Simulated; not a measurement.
C₃H₉In, charge +1, doublet, at a GFN2-xTB geometry (such geometries of metal compounds can be far from the true shape) (a state made from the parent by changing its charge; the spin is typed, not shown lowest) (core potentials on In); PBE0/def2-SV(P).

Starting point, a job that works:

Here is a job for the program.
Input:
```yaml
crystal:
  periodic: [false, false, false]
  atoms:
    - {symbol: In, position_ang: [-0.01459449, 0.12307668, -0.08003243]}
    - {symbol: C, position_ang: [-1.21332375, -1.90868512, 0.19751126]}
    - {symbol: H, position_ang: [-0.58880252, -2.67841394, -0.24526533]}
    - {symbol: H, position_ang: [-2.12601746, -1.71911321, -0.35790670]}
    - {symbol: H, position_ang: [-1.36965118, -2.03756831, 1.26400781]}
    - {symbol: C, position_ang: [-0.21507133, 2.01031358, -1.29366667]}
    - {symbol: H, position_ang: [0.68750489, 2.11902042, -1.89540330]}
    - {symbol: H, position_ang: [-0.32159150, 2.84485438, -0.60032830]}
    - {symbol: H, position_ang: [-1.09837796, 1.90884052, -1.92477681]}
    - {symbol: C, position_ang: [1.50549555, -0.75577286, 1.52126054]}
    - {symbol: H, position_ang: [2.31397170, -0.03254945, 1.49570674]}
    - {symbol: H, position_ang: [1.79109384, -1.74329790, 1.17263736]}
    - {symbol: H, position_ang: [0.96439733, -0.76766314, 2.46228666]}
basis:
  gaussian:
    orbitals: def2-SV_P_.json
hamiltonian:
  xc: pbe0
total_charge: 1
magnetization: {spin_polarized: true, initial_magnetization: 1}
```
The basis file holds def2-SV(P) in the JSON format of the Basis Set Exchange.

It converges to -309.27042 Eh.

Edit:
```diff
   xc: pbe0
-total_charge: 1
+total_charge: 1.5
 magnetization: {spin_polarized: true, initial_magnetization: 1}
```

Problem. Predict the outcome of the edited job.

Solution. The charge isn't a whole number. The program stops before any SCF cycle: `Error: invalid value for 'total_charge': a molecule in open space takes a whole number`.

Edit:
```diff
   xc: pbe0
-total_charge: 1
+total_charge: 2
 magnetization: {spin_polarized: true, initial_magnetization: 1}
```

Problem. What happens when this is run?

Solution. The charge was typed as 2. The program stops before any SCF cycle: `Error: a molecule whose nuclei and cores have a total charge of 48 cannot have a net charge of 2 together with 1 unpaired electrons`.

Edit:
Input:
```diff
   atoms:
-    - {symbol: In, position_ang: [-0.01459449, 0.12307668, -0.08003243]}
-    - {symbol: C, position_ang: [-1.21332375, -1.90868512, 0.19751126]}
-    - {symbol: H, position_ang: [-0.58880252, -2.67841394, -0.24526533]}
-    - {symbol: H, position_ang: [-2.12601746, -1.71911321, -0.35790670]}
-    - {symbol: H, position_ang: [-1.36965118, -2.03756831, 1.26400781]}
-    - {symbol: C, position_ang: [-0.21507133, 2.01031358, -1.29366667]}
-    - {symbol: H, position_ang: [0.68750489, 2.11902042, -1.89540330]}
-    - {symbol: H, position_ang: [-0.32159150, 2.84485438, -0.60032830]}
-    - {symbol: H, position_ang: [-1.09837796, 1.90884052, -1.92477681]}
-    - {symbol: C, position_ang: [1.50549555, -0.75577286, 1.52126054]}
-    - {symbol: H, position_ang: [2.31397170, -0.03254945, 1.49570674]}
-    - {symbol: H, position_ang: [1.79109384, -1.74329790, 1.17263736]}
-    - {symbol: H, position_ang: [0.96439733, -0.76766314, 2.46228666]}
+    - {symbol: In, position_ang: [-0.02757959, 0.23258122, -0.15123937]}
+    - {symbol: C, position_ang: [-2.29284959, -3.60689213, 0.37324219]}
+    - {symbol: H, position_ang: [-1.11267550, -5.06146879, -0.46348430]}
+    - {symbol: H, position_ang: [-4.01759074, -3.24865314, -0.67634564]}
+    - {symbol: H, position_ang: [-2.58826562, -3.85044607, 2.38862858]}
+    - {symbol: C, position_ang: [-0.40642591, 3.79894209, -2.44467570]}
+    - {symbol: H, position_ang: [1.29919595, 4.00436825, -3.58179313]}
+    - {symbol: H, position_ang: [-0.60771986, 5.37599564, -1.13445607]}
+    - {symbol: H, position_ang: [-2.07563353, 3.60718580, -3.63730102]}
+    - {symbol: C, position_ang: [2.84497427, -1.42820372, 2.87476578]}
+    - {symbol: H, position_ang: [4.37277277, -0.06150955, 2.82647610]}
+    - {symbol: H, position_ang: [3.38467682, -3.29435558, 2.21596345]}
+    - {symbol: H, position_ang: [1.82244683, -1.45067309, 4.65304743]}
 basis:
```

Problem. Predict the outcome of the edited job.

Solution. Coordinates in bohr were typed under position_ang. The run ends without an error, but with the wrong result: -307.91342 Eh against -309.27042 Eh for the correct input (851.5 kcal/mol). Signs: <S^2> 4.39 in place of 0.78.

Edit:
```diff
 total_charge: 1
-magnetization: {spin_polarized: true, initial_magnetization: 1}
+magnetization: {spin_polarized: true, initial_magnetization: 2}
```

Problem. What happens when this is run?

Solution. initial_magnetization was given the multiplicity, not the unpaired electrons. The program stops before any SCF cycle: `Error: a molecule whose nuclei and cores have a total charge of 48 cannot have a net charge of 1 together with 2 unpaired electrons`.
